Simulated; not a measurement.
Charge is removed step by step from the 7s1/2 level of neutral meitnerium, starting from [Rn] 5f14 6d7 7s2. Method: Dirac Kohn-Sham, PBE, spin-unpolarised, spherical densities, finite nucleus; open shells fill j = l - 1/2 first; Fermi nuclear charge, rms radius 6.02 fm (estimated from 0.836 A^(1/3) + 0.57 fm); computed with a radial shooting solver on a logarithmic mesh with Libxc functionals.

\begin{tabular}{lrrr}
removed (e) & E - E(0) (eV) & eigenvalue (eV) & E minus straight line (eV) \\ \hline
0 & 0.000 & -7.991 & 0.000 \\
0.1 & 0.835 & -8.712 & -0.336 \\
0.2 & 1.743 & -9.441 & -0.599 \\
0.3 & 2.724 & -10.179 & -0.789 \\
0.4 & 3.779 & -10.924 & -0.905 \\
0.5 & 4.909 & -11.677 & -0.945 \\
0.6 & 6.114 & -12.438 & -0.910 \\
0.7 & 7.396 & -13.205 & -0.799 \\
0.8 & 8.756 & -13.980 & -0.611 \\
0.9 & 10.193 & -14.761 & -0.345 \\
1 & 11.708 & -15.548 & 0.000 \\
\end{tabular}

Removing the whole electron costs 11.708 eV by Delta-SCF, against 7.991 eV from minus the eigenvalue at the starting occupation. Slater's transition state (half an electron removed) gives 11.677 eV. Integrating minus the eigenvalue over the occupation (Janak's theorem) gives 11.708 eV. The mean slope of the eigenvalue, de/dn, is 7.56 eV per electron.

Timing: 11 timed runs behind this took 0.16 to 0.17 s of wall time each (median 0.16 s), on one thread (processor not recorded).
